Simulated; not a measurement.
Sr, 38 electrons, occupied as [Kr] 5s2. Method: scalar-relativistic Kohn-Sham, LDA (Slater exchange, Perdew-Wang correlation), spin-polarised, spherical densities, finite nucleus; Fermi nuclear charge, rms radius 4.224 fm; computed with a radial shooting solver on a logarithmic mesh with Libxc functionals.

Local quantities along the radius. ELF = 1/(1 + alpha^2) is the electron localisation function; alpha = (tau - tau_W)/tau_unif compares the Pauli kinetic energy density with that of the uniform gas (summed over spins); s = |grad rho|/(2 (3 pi^2)^(1/3) rho^(4/3)) is the reduced gradient. tau is taken from the large components.

r (bohr),ELF,alpha,s
0.00239,1.000,0.02102,0.5188
0.003188,1.000,0.02225,0.4931
0.004286,0.999,0.02451,0.4788
0.005762,0.999,0.02832,0.4756
0.007747,0.999,0.03476,0.4835
0.01042,0.998,0.04609,0.5038
0.01389,0.996,0.06672,0.5377
0.01868,0.988,0.1106,0.5905
0.02511,0.956,0.2135,0.6623
0.03376,0.815,0.4760,0.7346
0.04539,0.472,1.059,0.7197
0.06054,0.302,1.521,0.5046
0.0814,0.474,1.053,0.2990
0.1094,0.737,0.5973,0.3388
0.1471,0.753,0.5729,0.5021
0.1962,0.434,1.142,0.6027
0.2638,0.286,1.578,0.3180
0.3547,0.640,0.7495,0.2335
0.4769,0.778,0.5336,0.4439
0.6412,0.571,0.8665,0.7450
0.8552,0.207,1.954,0.7305
1.15,0.542,0.9187,0.4226
1.546,0.816,0.4743,0.6781
2.078,0.519,0.9624,1.141
2.794,0.126,2.630,1.192
3.727,0.501,0.9972,0.8751
5.011,0.986,0.1208,1.401
6.737,1.000,0.01334,2.880
9.058,1.000,0.001315,7.288
12.18,1.000,0.00009001,24.71

On this mesh the ELF has minima near r = 0.061, 0.23, 0.86, 2.8 bohr, which separate the shells, and maxima near 0.13 (0.78), 0.48 (0.78), 1.5 (0.82).

Time and hardware: the run behind this took 0.26 s on one thread of Arm Neoverse N1. The host was shared with other jobs.
